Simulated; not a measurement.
Q: These are the eigenvalues of the occupied orbitals of an atom or ion with whole-number occupations (eV). All-electron calculation, scalar-relativistic Kohn-Sham, PBEsol, spin-polarised, spherical densities, point nucleus. Program: a radial shooting solver on a logarithmic mesh with Libxc functionals.

1s up: -110039.6
1s down: -110039.6
2s up: -20414.49
2s down: -20414.48
2p up: -17078.87
2p down: -17078.86
3s up: -5124.561
3s down: -5124.490
3p up: -4193.785
3p down: -4193.711
3d up: -3360.970
3d down: -3360.912
4s up: -1296.394
4s down: -1296.340
4p up: -992.2220
4p down: -992.1745
4d up: -677.5438
4d down: -677.4928
4f up: -340.5241
4f down: -340.4490
5s up: -294.4752
5s down: -294.2209
5p up: -201.8698
5p down: -201.5226
5d up: -102.5636
5d down: -102.0904
6s up: -59.0742
6s down: -58.4403
6p up: -36.7927
6p down: -36.2185
5f up: -16.6167
7p up: -11.4829

Which element is it, and in what charge state? The configuration may be excited. Open shells, if any, are filled with parallel spins first.

A: Z = 90, thorium, charge +2: Th2+ in [Rn] 5f1 7p1. The list shows which subshells hold electrons but not how many an open one holds; the 1s level, -4043.9 hartree, gives Z - s = 89.9 by -(Z - s)^2/2, which with screening and relativity narrows Z to a few neighbours, and the depths of the outer levels then fix element, charge and occupations together.

Run time: the run behind this took 0.56 s of wall time on one thread (processor not recorded).
